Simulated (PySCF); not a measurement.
**Finite-field polarisability of Cr²⁺ (chromium, charge +2)**

[Ar] 3d4, high-spin 5D determinant. Computed with PySCF 2.14 in x2c-TZVPPall with one added diffuse shell each of s, p, d, f type (7s6p5d3f1g, 80 functions), with scalar relativity by spin-free X2C-1e. Frozen: [Ar]. Energy changes in a uniform field (μhartree):

```json
{"axis": "x", "F (au)": "0.0077", "HF": "-100.521", "MP2": "-104.900", "CCSD": "-106.104", "CCSD(T)": "-106.401"}
{"axis": "x", "F (au)": "0.0154", "HF": "-397.654", "MP2": "-413.714", "CCSD": "-418.568", "CCSD(T)": "-419.643"}
{"axis": "z", "F (au)": "0.007", "HF": "-99.558", "MP2": "-104.996", "CCSD": "-106.377", "CCSD(T)": "-106.782"}
{"axis": "z", "F (au)": "0.014", "HF": "-398.554", "MP2": "-420.379", "CCSD": "-425.929", "CCSD(T)": "-427.560"}
```

By symmetry the remaining axis equals x.

Q: Derive α along x at CCSD(T) from the two fields.

A: With ΔE = −αF²/2 − γF⁴/24, α = −(16 ΔE(F) − ΔE(2F))/(6F²) = 3.606 bohr³.

Q: And the mean polarisability at each level?

A: The components xx, yy, zz at CCSD(T) are 3.606, 3.606, 4.357, the third axis being equal by symmetry to one of the two computed. Means: HF 3.623, MP2 3.798, CCSD 3.844, CCSD(T) 3.856 bohr³.
